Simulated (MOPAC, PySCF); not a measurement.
[Ag(CNH)(OH)], neutral singlet in the gas phase. 

Cartesian coordinates (Å):
```xyz
6

Ag    -0.1777     0.0350    -0.1765
N     -1.8482     0.3874    -2.7901
C     -1.2148     0.2668    -1.8112
H     -2.3920     0.4873    -3.6294
O      0.8982    -0.1282     1.4505
H      0.7012    -0.9529     1.9151
```
Charge 0, spin multiplicity 1.

All levels are single points at this geometry (r2SCAN-D4/def2-SVP); Pople sets use spherical d functions. Orbital energies aren't observables, and empty levels follow the basis.

B3LYP/6-311+G** (LANL2DZ on Ag) in PySCF gives HOMO (eV) = -6.11.

### Question
Estimate the HOMO (eV) from each of these levels: B3LYP-D3(BJ)/def2-TZVP in PySCF; PBE-D3(BJ)/def2-TZVP in PySCF; TPSSh-D3(BJ)/def2-TZVP in PySCF; B3LYP/6-31G* (LANL2DZ on Ag) in PySCF; B3LYP/LANL2DZ in PySCF; BP86/6-31G* (LANL2DZ on Ag) in PySCF; M06-2X/6-31G* (LANL2DZ on Ag) in PySCF; PBE/6-31G* (LANL2DZ on Ag) in PySCF; SVWN5/6-31G* (LANL2DZ on Ag) in PySCF; HF/6-31G* (LANL2DZ on Ag) in PySCF; PM6 in MOPAC; PM7 in MOPAC.

### Answer

```csv
level,HOMO (eV)
B3LYP-D3(BJ)/def2-TZVP in PySCF,-6.15
PBE-D3(BJ)/def2-TZVP in PySCF,-5.08
TPSSh-D3(BJ)/def2-TZVP in PySCF,-5.58
B3LYP/6-31G* (LANL2DZ on Ag) in PySCF,-5.68
B3LYP/LANL2DZ in PySCF,-5.81
BP86/6-31G* (LANL2DZ on Ag) in PySCF,-4.78
M06-2X/6-31G* (LANL2DZ on Ag) in PySCF,-7.26
PBE/6-31G* (LANL2DZ on Ag) in PySCF,-4.66
SVWN5/6-31G* (LANL2DZ on Ag) in PySCF,-4.90
HF/6-31G* (LANL2DZ on Ag) in PySCF,-9.33
PM6 in MOPAC,-8.04
PM7 in MOPAC,-8.47
```
